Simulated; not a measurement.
Fm XLVI, 55 electrons, occupied as [Kr] 4d10 4f9.

Calculated with a radial shooting solver on a logarithmic mesh with Libxc functionals: scalar-relativistic Kohn-Sham, BLYP, spin-polarised, spherical densities, finite nucleus; open shells are filled with parallel spins first (spin-orbit coupling, left out, can overturn this in heavy ions); Fermi nuclear charge, rms radius 5.89 fm (estimated from 0.836 A^(1/3) + 0.57 fm).

Energy parts (eV):
part                       energy
total                  -910979.15
kinetic                1119613.58
electron-nucleus      -2240987.21
Hartree                 223334.04
exchange-correlation    -12939.55

Orbitals (lengths in bohr, moments of r in powers of bohr; <r^-3> diverges for s and p1/2; r(max) is where P^2 peaks; r(90%) holds 90 % of the orbital's charge):
orbital  occ.  eigenvalue (eV)    r(max)  <1/r>  r(90%)  <r^-3>
1s up       1        -144450.7  0.006920  143.7  0.0224       -
1s down     1        -144450.7  0.006920  143.7  0.0224       -
2s up       1        -29415.47   0.04224  33.96  0.0789       -
2s down     1        -29415.16   0.04224  33.96  0.0789       -
2p up       3        -24014.10   0.03706  26.92  0.0789   68400
2p down     3        -24013.78   0.03706  26.92  0.0789   68400
3s up       1        -8968.851    0.1202  12.44   0.191       -
3s down     1        -8960.755    0.1201  12.45   0.191       -
3p up       3        -7493.458    0.1250  10.50   0.203   17290
3p down     3        -7484.573    0.1250  10.51   0.203   17330
3d up       5        -6381.781    0.1026  9.634   0.191    1768
3d down     5        -6374.818    0.1025  9.643   0.191    1772
4s up       1        -3619.273    0.2628  5.627   0.387       -
4s down     1        -3607.470    0.2629  5.618   0.387       -
4p up       3        -3117.851    0.2831  4.883   0.420    5182
4p down     3        -3107.114    0.2832  4.875   0.421    5160
4d up       5        -2685.202    0.2824  4.464   0.434   507.8
4d down     5        -2674.547    0.2826  4.455   0.435   505.1
4f up       7        -2272.393    0.2359  4.170   0.417   122.9
4f down     2        -2259.739    0.2363  4.163   0.418   122.6
5s up       0        -1908.292    0.4979  2.983   0.689       -
5s down     0        -1902.684    0.4987  2.975   0.690       -
5p up       0        -1705.195    0.5396  2.663   0.746    1966
5p down     0        -1700.443    0.5406  2.655   0.748    1952

The highest occupied level is 4f down at -2259.7 eV. Spin moment in Bohr magnetons: 5. The electron density at the nucleus is 1.366e+07 e/bohr^3 (large components only). The spin density at the nucleus is -169.9 e/bohr^3 (1s 0.4, 2s -38.9, 3s -350.8, 4s 219.4). The density falls to 0.001 e/bohr^3 at r = 0.91 bohr. For comparison, the ionisation energy in NIST's Atomic Spectra Database is 2210 eV (theoretical). In exact Kohn-Sham theory the highest level is minus the ionisation energy, but local and semilocal functionals leave it too shallow, through self-interaction and a potential that decays too fast; potentials with the right tail come closer.

The calculation behind this took 0.29 s of wall time on one thread (processor not recorded).
